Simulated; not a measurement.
The silver ion Ag+, configuration [Ar] 3d10 4p6 4d10 5p2 (not the ground configuration). All-electron calculation, scalar-relativistic Kohn-Sham, PBEsol, spin-polarised, spherical densities, finite nucleus; open shells are filled with parallel spins first (spin-orbit coupling, left out, can overturn this in heavy ions); Fermi nuclear charge, rms radius 4.5454 fm. Program: a radial shooting solver on a logarithmic mesh with Libxc functionals.

Local quantities along the radius. ELF = 1/(1 + alpha^2) is the electron localisation function; alpha = (tau - tau_W)/tau_unif compares the Pauli kinetic energy density with that of the uniform gas (summed over spins); r v_xc is r times the local exchange-correlation potential of spin up (hartree bohr). tau is taken from the large components.

r (bohr),ELF,alpha,r v_xc
0.002548,0.999,0.02458,-0.1290
0.003398,0.999,0.02694,-0.1585
0.004568,0.999,0.03107,-0.1965
0.006093,0.999,0.03785,-0.2414
0.008127,0.998,0.04961,-0.2936
0.01093,0.995,0.07218,-0.3530
0.01457,0.986,0.1171,-0.4120
0.01944,0.955,0.2180,-0.4650
0.02592,0.824,0.4625,-0.5042
0.03485,0.497,1.005,-0.5280
0.04649,0.316,1.472,-0.5594
0.062,0.455,1.094,-0.6613
0.08336,0.710,0.6384,-0.8015
0.1112,0.734,0.6022,-0.8818
0.1483,0.457,1.090,-0.8781
0.1994,0.334,1.411,-0.9193
0.2659,0.643,0.7457,-1.108
0.3547,0.765,0.5538,-1.188
0.4768,0.450,1.105,-1.034
0.636,0.185,2.100,-0.9194
0.8483,0.600,0.8160,-1.129
1.14,0.665,0.7104,-1.177
1.521,0.427,1.159,-1.028
2.029,0.190,2.065,-0.8602
2.728,0.296,1.544,-0.8362
3.638,0.504,0.9911,-0.7600
4.852,0.329,1.429,-0.5017
6.524,0.049,4.392,-0.3840
8.701,0.001,27.53,-0.1945

On this mesh the ELF has minima near r = 0.046, 0.17, 0.64, 2.0 bohr, which separate the shells, and maxima near 0.096 (0.76), 0.35 (0.77), 0.98 (0.69), 3.6 (0.50).

The run behind this took 0.22 s (wall time) on one thread (processor not recorded).
